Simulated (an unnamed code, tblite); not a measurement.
Species of one formula, C$_{3}$H$_{12}$InN (singlet), each relaxed with PBE0-D4/def2-SVP in the unnamed code.

In the def2 sets In takes a core potential, while STO-3G treats all electrons; there is no spin–orbit coupling. The xTB rows come from tblite. Correlated methods freeze 8 core orbitals; core or outer-core shells of In are correlated, in sets that lack core-valence functions.

Other spin states weren't relaxed.

A: In(NMe3)H3 (C3H12InN)

```xyz
17

C    -0.029    0.544   -1.444
C    -0.603   -1.411   -0.165
C    -1.154    0.776    0.670
In    1.929    0.098    1.015
N    -0.198   -0.010   -0.104
H    -0.978    0.524   -2.013
H     0.726   -0.037   -1.992
H     0.320    1.584   -1.374
H     0.154   -1.992   -0.712
H    -0.682   -1.818    0.853
H    -1.579   -1.528   -0.674
H    -1.230    0.369    1.688
H    -0.807    1.817    0.739
H    -2.158    0.765    0.204
H     2.080    1.836    0.967
H     2.806   -0.856   -0.154
H     1.402   -0.661    2.496
```

B: In(NH3)Me3 (C₃H₁₂InN)

```xyz
17

C     1.6395    1.5701   -0.1877
C    -1.8456    0.8408    1.0390
C    -0.5192   -0.9169   -2.0183
In   -0.1609    0.3311   -0.2587
N     0.7067   -1.4566    1.1382
H    -0.0061   -2.1598    1.3290
H     1.0358   -1.1042    2.0362
H     1.4904   -1.9303    0.6905
H     1.5004    2.4844   -0.7864
H     2.5135    1.0397   -0.5981
H     1.8748    1.8850    0.8414
H    -2.4156    1.6829    0.6152
H    -1.5065    1.1466    2.0416
H    -2.5433   -0.0044    1.1501
H    -1.2380   -1.7235   -1.8034
H     0.4132   -1.3712   -2.3899
H    -0.9393   -0.3136   -2.8388
```

Estimate which lies lowest at each level, and how far above it the others are (kcal/mol).


| level | A | B |
| --- | --- | --- |
| GFN1-xTB | 0.0 | 14.8 |
| GFN2-xTB | 0.0 | 36.1 |
| HF/STO-3G | 33.5 | 0.0 |
| HF/def2-SVP | 18.8 | 0.0 |
| HF/def2-TZVP | 23.5 | 0.0 |
| PBE-D4/def2-SVP | 19.3 | 0.0 |
| PBE-D4/def2-TZVP | 27.2 | 0.0 |
| r2SCAN-D4/def2-TZVP | 27.3 | 0.0 |
| r2SCANh-D4/def2-TZVP | 27.0 | 0.0 |
| PBE0-D4/def2-SVP | 19.8 | 0.0 |
| PBE0-D4/def2-TZVP | 26.3 | 0.0 |
| CAM-B3LYP-D4/def2-TZVP | 23.8 | 0.0 |
| MP2/def2-SVP | 23.0 | 0.0 |
| MP2/def2-TZVP | 32.6 | 0.0 |
| CCSD/def2-SVP | 19.8 | 0.0 |
| CCSD(T)/def2-SVP | 19.4 | 0.0 |
Point groups (tolerance 0.1 Å): A not assigned, B not assigned. From def2-SVP to def2-TZVP the PBE0 values move by up to 6.6 kcal/mol, so results in the small set are rough.

Time and hardware: timed runs behind this (inputs of 17 atoms), on Arm Neoverse V2. Among them: PBE0-D4/def2-SVP single point in the unnamed code (2 runs), 1.9 to 2.1 s each on 4 threads; MP2/def2-TZVP single point in the unnamed code (2 runs), 3.8 to 4.3 s each on 4 threads; CAM-B3LYP-D4/def2-TZVP single point in the unnamed code (2 runs), 4.2 to 4.4 s each on 4 threads; r2SCAN-D4/def2-TZVP single point in the unnamed code (2 runs), 4.7 to 6 s each on 4 threads; CCSD(T)/def2-SVP single point in the unnamed code (2 runs), 31 s each on 4 threads. The hosts were shared, and the unnamed code was a development build.
